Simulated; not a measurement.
Reaction: BeF2 (SMILES [F][Be][F]) → BeF2 (parent SMILES [F][Be][F], triplet)
Each species at its own B3LYP-D3(BJ)/def2-TZVP minimum.

Quantity: adiabatic triplet-singlet gap (electronic), in kcal/mol. UHF or UKS for unpaired electrons; spin-orbit terms are left out. Cores are frozen in correlated methods. No relativity. CBS(X,Y): correlation extrapolated as X^-3, Hartree-Fock from the larger set. A bracket is a step between two methods taken in the basis named. The UHF reference of BeF2 (parent SMILES [F][Be][F], triplet) is spin-contaminated (<S^2> up to 0.03 over the pure value in the sets run). The determinant of BeF2 (parent SMILES [F][Be][F], triplet) is a saddle point of the SCF energy; a lower one exists, which strains HF and MP2. The spin of BeF2 (parent SMILES [F][Be][F], triplet) was assumed; its structure is bent (C2v), and the coupled-cluster runs use the determinant with the lowest CCSD energy of those compared, not the lowest SCF energy.

CCSD(T)/CBS(def2-TZVPP,def2-QZVPP) + [CCSDT(Q) - CCSD(T)]/def2-TZVPP + [CCSDTQ - CCSDT(Q)]/def2-SVP gives 165.3 kcal/mol.

### Question
How far off this value is PBE/def2-TZVPD, in which direction, and how far these levels: B3LYP/def2-TZVPD, wB97M-V/def2-TZVPD, CCSD(T)/CBS(def2-TZVPP,def2-QZVPP)?

### Answer
PBE gives 142.9 kcal/mol, 22.4 kcal/mol below it. Differences of the others: B3LYP/def2-TZVPD -13.6; wB97M-V/def2-TZVPD -5.1; CCSD(T)/CBS(def2-TZVPP,def2-QZVPP) 0.9 kcal/mol.
